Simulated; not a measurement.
The francium ion Fr76+, configuration [Ne] 3s1.

All-electron calculation, scalar-relativistic Kohn-Sham, BLYP, spin-polarised, spherical densities, finite nucleus; open shells are filled with parallel spins first (spin-orbit coupling, left out, can overturn this in heavy ions); Fermi nuclear charge, rms radius 5.6951 fm. Program: a radial shooting solver on a logarithmic mesh with Libxc functionals.

Energy parts (hartree):
| part | energy |
|---|---|
| total | -16297.1306 |
| kinetic | 19655.8079 |
| electron-nucleus | -36847.5900 |
| Hartree | 1069.6135 |
| exchange-correlation | -174.9620 |

Orbitals (lengths in bohr, moments of r in powers of bohr):
\begin{tabular}{lrrr}
orbital & occ. & eigenvalue (hartree) & <r^4> \\ \hline
1s up & 1 & -3996.667 & 2.613e-07 \\
1s down & 1 & -3996.452 & 2.613e-07 \\
2s up & 1 & -939.8082 & 0.00003452 \\
2s down & 1 & -939.5821 & 0.00003446 \\
2p up & 3 & -836.3614 & 0.00002913 \\
2p down & 3 & -836.1509 & 0.00002908 \\
3s up & 1 & -387.9283 & 0.0009103 \\
3s down & 0 & -386.7606 & 0.0009168 \\
\end{tabular}

The highest occupied level is 3s up at -10556.1 eV. For comparison, the ionisation energy in NIST's Atomic Spectra Database is 10590 eV (theoretical). In exact Kohn-Sham theory the highest level is minus the ionisation energy, but local and semilocal functionals leave it too shallow, through self-interaction and a potential that decays too fast; potentials with the right tail come closer. The spin density at the nucleus is 78024 e/bohr^3 (1s 216, 2s -27, 3s 77836). Summed over all electrons, <r^2> = 0.05760 bohr^2, which gives a Langevin (diamagnetic) susceptibility term of -0.0456 x 10^-6 cm^3/mol. Spin moment in Bohr magnetons: 1. The electron density at the nucleus is 4.387e+06 e/bohr^3 (large components only).

Run time: the calculation behind this needed 0.09 s of wall time on one thread (processor not recorded).
